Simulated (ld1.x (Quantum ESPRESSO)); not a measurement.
## PBEsol TM dataset for Ac (Z = 89), scalar-relativistic all-electron reference.

Ac (Z = 89), norm-conserving Troullier–Martins (Kleinman–Bylander form), made with ld1.x (Quantum ESPRESSO) 7.5 (PBEsol, scalar-relativistic). Core [Rn], reference 6d1 7s2 7p0. Waves: 7p (bound, empty): rc 5.30 bohr; 6d (bound): rc 2.95 bohr; 5f channel at -0.1 Ry: rc 4.00 bohr; 7s (bound): rc 2.80 bohr. Local part: the s channel. Core correction: Bessel-smoothed model core inside 1.45 bohr.

* Cutoffs needed: 8 Ry and 30 Ry (the cutoffs (Ry, on a coarse ladder) from which the occupation-weighted sum of valence levels, in a spherical-Bessel basis at the reference potential, stays within 10 and 1 mRy of its value at 400 Ry)
* Ghost test: no extra level below or beside the all-electron valence levels (p, d, f, s tested) (spherical-Bessel basis up to 400 Ry, 20 bohr box)
* Largest excitation error: -98 meV (all-electron minus pseudo) for 6d1 7s0 7p0, out of 7 test configurations

Cost: the run behind this needed 1.9 s of wall time on one thread (processor not recorded).
